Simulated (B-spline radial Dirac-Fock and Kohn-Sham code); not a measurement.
# Kohn-Sham estimates against Dirac-Fock for the levels of Rf⁶⁴⁺

System: the Rf⁶⁴⁺ ion, [Kr] 4d4 (predicted ground configuration).

The density-functional columns are spherical, spin-unpolarised Dirac-Kohn-Sham results without Breit or QED terms: −ε is minus the orbital energy of the initial state and ΔSCF the difference of two total energies. The reference in the last column comes from multi-electron Dirac-Fock with separately optimised hole states, Breit and Lamb-shift corrections added in first order. All numbers are from a radial atomic solver, in eV; a selection of levels is shown. For the 1s level of heavy atoms much of the gap between ΔSCF and the reference is the Breit and QED part, -1148.1 eV here; for other levels the error of the functional can be larger.

```
     level    LDA −ε  LDA ΔSCF  Dirac-Fock
    K (1s)  160873.7  161874.0    160710.0
   L1 (2s)   34654.3   34883.4     34869.3
L2 (2p1/2)   33760.3   34054.8     33871.6
L3 (2p3/2)   26567.7   26785.7     26760.9
   M1 (3s)   11793.7   11885.3     11947.8
M2 (3p1/2)   11382.1   11480.4     11502.1
M3 (3p3/2)    9625.8    9709.7      9748.3
M4 (3d3/2)    8996.9    9094.5      9087.2
M5 (3d5/2)    8666.8    8760.1      8761.9
   N1 (4s)    5514.8    5562.3      5580.0
N2 (4p1/2)    5326.7    5375.3      5367.6
N3 (4p3/2)    4734.5    4777.8      4780.8
 N4,5 (4d)    4385.4    4430.2      4423.5
```

Values without a named source are computed, but for edge energies of neutral atoms, which are taken from tables.
